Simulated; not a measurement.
Reaction (hydrogenolysis of a C–C bond): `BNCCN` + H₂ → `BNC` + CH₃NH₂

Gas-phase electronic energies from the program, PBE0-D4/def2-TZVP geometries. CCSD(T)/CBS is the MP2 limit (def2-TZVPP, def2-QZVPP) plus CCSD(T) − MP2 in def2-TZVPP, frozen cores. This one scheme is used for every species. Each species was taken in one conformer, which may not be the lowest.

| species | HF/def2-TZVPP energy (Eh) |
| --- | --- |
| `BNCCN` | -214.66789 |
| H₂ | -1.13290 |
| `BNC` | -120.56779 |
| CH₃NH₂ | -95.25712 |

Work out ΔE.

ΔE = (-120.56779) + (-95.25712) − (-214.66789) − (-1.13290) = -0.02412 Eh = -63.3 kJ/mol. CCSD(T)/CBS gives -37.9 kJ/mol.

Largest T1 diagnostic among the species: 0.012.

The D4 term adds +11.5 kJ/mol with B3LYP and +6.5 kJ/mol with PBE0; it sums over pairs of atoms, weighted by their polarisabilities, and B3LYP, whose exchange is more repulsive, gets the larger term. In def2-TZVPP, CCSD(T) changes the Hartree–Fock value by +25.1 kJ/mol (the triples alone add +5.0 kJ/mol) and MP2 changes it by +29.9 kJ/mol.

B3LYP here is the variant with VWN-RPA as its local correlation; programs differ in this.

Wall times of runs on species here (2 to 9 atoms): CCSD(T)/def2-QZVPP single point, 0.15 s on 2 threads; PBE0-D4/def2-TZVP vibrational analysis (3 runs), 0.15 to 28 s each on 2 to 4 threads. The processor was Arm Neoverse V2 (where recorded). Some hosts were shared with other jobs. The program was a development build.
